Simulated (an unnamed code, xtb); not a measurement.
## C3H12Si2: which of two isomers lies lower

We compare a, `C[Si](C)(C)[SiH3]`, a singlet, with b, `C[SiH](C)C[SiH3]`, a singlet. Both are isolated molecules in the gas phase, relaxed with B3LYP/def2-SVP; each stands in its lowest conformer found.

a (Å):

```xyz
17

C     0.9271   -0.5947   -0.0656
C    -1.5489   -2.1617    0.9469
C    -0.8849    0.6236    2.1351
Si   -0.8555   -0.4382    0.5636
Si   -2.1868    0.5896   -1.1012
H     1.5660   -1.0712    0.6976
H     1.3605    0.3917   -0.2982
H     0.9795   -1.2095   -0.9789
H    -2.5857   -2.1059    1.3167
H    -0.9416   -2.6590    1.7226
H    -1.5445   -2.8060    0.0527
H    -1.9088    0.7338    2.5281
H    -0.2693    0.1612    2.9257
H    -0.4860    1.6337    1.9465
H    -2.1887   -0.2081   -2.3682
H    -3.6089    0.7281   -0.6543
H    -1.6836    1.9601   -1.4329
```

b (Å):

```yaml
atoms:
  - { symbol: C, position_ang: [-0.8747, 1.9540, 1.3882] }
  - { symbol: C, position_ang: [1.5433, 0.0080, 1.2019] }
  - { symbol: C, position_ang: [-1.1926, -0.7846, -0.0763] }
  - { symbol: Si, position_ang: [-0.0106, 0.6445, 0.3341] }
  - { symbol: Si, position_ang: [-1.9042, -1.8109, 1.3397] }
  - { symbol: H, position_ang: [-1.1791, 1.5516, 2.3684] }
  - { symbol: H, position_ang: [-1.7787, 2.3370, 0.8867] }
  - { symbol: H, position_ang: [-0.2053, 2.8110, 1.5698] }
  - { symbol: H, position_ang: [0.3987, 1.2771, -0.9613] }
  - { symbol: H, position_ang: [1.3069, -0.4482, 2.1772] }
  - { symbol: H, position_ang: [2.2545, 0.8316, 1.3795] }
  - { symbol: H, position_ang: [2.0583, -0.7520, 0.5914] }
  - { symbol: H, position_ang: [-2.0406, -0.3709, -0.6523] }
  - { symbol: H, position_ang: [-0.6681, -1.4747, -0.7623] }
  - { symbol: H, position_ang: [-2.6928, -0.9566, 2.2783] }
  - { symbol: H, position_ang: [-0.8166, -2.4706, 2.1236] }
  - { symbol: H, position_ang: [-2.8098, -2.8800, 0.8202] }
```

Runs give these differences E(b) − E(a): GFN2-xTB −6.44 kcal/mol; HF/STO-3G +3.37 kcal/mol (at GFN2-xTB geometries); r2SCAN-D4/def2-SVP −0.78 kcal/mol (at GFN2-xTB geometries).

Q: Which of the two would you expect CCSD(T)/def2-SVP + ΔMP2/def2-TZVPP electronic energies to favour?

A: Not settled: CCSD(T)/def2-SVP + ΔMP2/def2-TZVPP gives E(b) − E(a) = −1.64 kcal/mol, but this leans on the basis-set step: CCSD(T) alone gives −0.89 kcal/mol.

Level by level:

```
                             level        geometry  E(b) − E(a) (kcal/mol)  departure from the last row (kcal/mol)  job, with rough time for the two
                          GFN2-xTB        GFN2-xTB                     −6.44                                   −4.80                      optimisation
                         HF/STO-3G        GFN2-xTB                     +3.37                                   +5.01              single point, 0.54 s
                r2SCAN-D4/def2-SVP        GFN2-xTB                     −0.78                                   +0.85               single point, 4.7 s
                    B3LYP/def2-SVP  B3LYP/def2-SVP                     −0.23                                   +1.41                optimisation, 38 s
                       HF/def2-SVP  B3LYP/def2-SVP                     −2.73                                   −1.09           part of the CCSD(T) run
                      MP2/def2-SVP  B3LYP/def2-SVP                     −1.94                                   −0.30           part of the CCSD(T) run
                  CCSD(T)/def2-SVP  B3LYP/def2-SVP                     −0.89                                   +0.75                      single point
CCSD(T)/def2-SVP + ΔMP2/def2-TZVPP  B3LYP/def2-SVP                     −1.64                                                        single point, 48 s
```

As drawn, b has 1 C–Si, 1 Si–H in place of 1 Si–Si, 1 C–H.

HF/STO-3G puts the two in the other order. B3LYP/def2-SVP finds them nearly level. The largest departure from CCSD(T)/def2-SVP + ΔMP2/def2-TZVPP is that of HF/STO-3G, 5.01 kcal/mol. The last row adds to CCSD(T) the change of the MP2 difference between the two basis sets, here −0.75 kcal/mol.

With thermal terms from frequencies at re-optimised GFN2-xTB minima (ideal gas, soft modes damped towards free rotors, one conformer each, 298.15 K, 1 atm): the zero-point term adds −1.10 kcal/mol; ΔH is −3.29 and ΔG −2.64 kcal/mol.

The correlated steps freeze 13 core orbitals. Codes used: unnamed code, xtb 6.7.1; the last row on 2 threads of Intel(R) Xeon(R) 6975P-C (Granite Rapids) on a shared host.
